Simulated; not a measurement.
Reactions of C₃H₄F₂Si (`C#C[SiH](F)CF`).

Calculated with an electronic-structure code (gas phase, PBE0-D4/def2-TZVP geometries, no zero-point term in ΔE). CBS: MP2 limit from def2 TZ/QZ plus the TZ coupled-cluster correction, frozen cores. This one scheme is used for every species. DFT in def2-TZVPP. Triplets are unrestricted, without spin–orbit coupling. One conformer a species, not always the lowest.

```
                                                                 reaction  CCSD(T)/CBS(def2) (kJ/mol)
                       `C#C[SiH](F)CF` + `CCC` → `C#CC(C)C` + `FC[SiH2]F`                          58
                         `C#C[SiH](F)CF` + CH₃OH → `C#C[SiH](F)OC` + `CF`                        -138
                     `C#C[SiH](F)CF` → `C#C[SiH](F)F` + `[CH2]` (triplet)                         208
                   `C#C[SiH](F)CF` + `CC(O)F` → `C#COC(C)F` + `FC[SiH2]F`                           ?
`C#C[SiH](F)CF` + `[CH2]1[NH][AlH]1` → `FC[N]1[CH2][AlH]1` + `C#C[SiH2]F`                          -2
                  `C#C[SiH](F)CF` + `[AlH3]` → `FC[SiH](F)[AlH2]` + `C#C`                           ?
                               `C#C[SiH](F)CF` + H₂ → `FC[SiH2]F` + `C#C`                          24
                            `C#C[SiH](F)CF` + H₂O → `C#C[SiH](O)F` + `CF`                        -132
                           `C#C[SiH](F)CF` + HCl → `C#C[SiH](F)Cl` + `CF`                           ?
                            `C#C[SiH](F)CF` + H–F → `C#C[SiH](F)F` + `CF`                        -169
```

Question: Fill in the missing values. (An estimate is asked.)

Answer: Computed: `C#C[SiH](F)CF` + `CC(O)F` → `C#COC(C)F` + `FC[SiH2]F`: +152.6 kJ/mol; `C#C[SiH](F)CF` + `[AlH3]` → `FC[SiH](F)[AlH2]` + `C#C`: +51.8 kJ/mol; `C#C[SiH](F)CF` + HCl → `C#C[SiH](F)Cl` + `CF`: -121.4 kJ/mol.

Largest T1 diagnostic: 0.015, for `[CH2]1[NH][AlH]1`.

Wall times of runs on species here (2 to 13 atoms): PBE0-D4/def2-TZVPP single point (23 runs), 0.05 to 10 s each; PBE0-D4/def2-TZVP relaxation (23 runs), 0.15 to 64 s each; CCSD(T)/def2-TZVPP single point (23 runs), 0.1 s to 4.5 min each; PBE0-D4/def2-TZVP vibrational analysis (21 runs), 0.15 s to 4.4 min each. They ran on 2 to 4 threads of various AMD EPYC, Arm Neoverse and Intel Xeon processors (where recorded). Some hosts were shared, and the program was a development build.
